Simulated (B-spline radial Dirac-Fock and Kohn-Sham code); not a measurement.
## Magnetic form factor of the 5d shell of Lr³³⁺

System: Lr³³⁺, configuration [Xe] 4f14 5d2.

Level of theory: relativistic Hartree-Fock (Dirac-Fock) wave functions, averaged over the configuration; a radial B-spline solver. ⟨j_K⟩ is the integral of the 5d radial density with the spherical Bessel function j_K(4πsr), s = sin θ/λ.

```csv
s (Å⁻¹),⟨j0⟩,⟨j2⟩,⟨j4⟩
0,1.0000,0.0000,0.0000
0.05,0.9925,0.0030,0.0000
0.1,0.9701,0.0119,0.0000
0.15,0.9338,0.0262,0.0002
0.2,0.8848,0.0451,0.0007
0.25,0.8249,0.0677,0.0017
0.3,0.7562,0.0928,0.0034
0.35,0.6811,0.1191,0.0061
0.4,0.6020,0.1453,0.0098
0.45,0.5213,0.1703,0.0148
0.5,0.4412,0.1929,0.0211
0.6,0.2915,0.2273,0.0375
0.7,0.1658,0.2435,0.0580
0.8,0.0715,0.2402,0.0803
0.9,0.0103,0.2197,0.1017
1,-0.0211,0.1865,0.1195
1.1,-0.0288,0.1465,0.1314
1.2,-0.0204,0.1051,0.1362
1.4,0.0170,0.0358,0.1246
1.6,0.0492,-0.0022,0.0929
```

Radial moments of the shell: ⟨r²⟩ = 0.4109, ⟨r⁴⟩ = 0.2333, ⟨r⁶⟩ = 0.1668 in powers of bohr.

Values without a named source are computed, but for edge energies of neutral atoms, which are taken from tables.
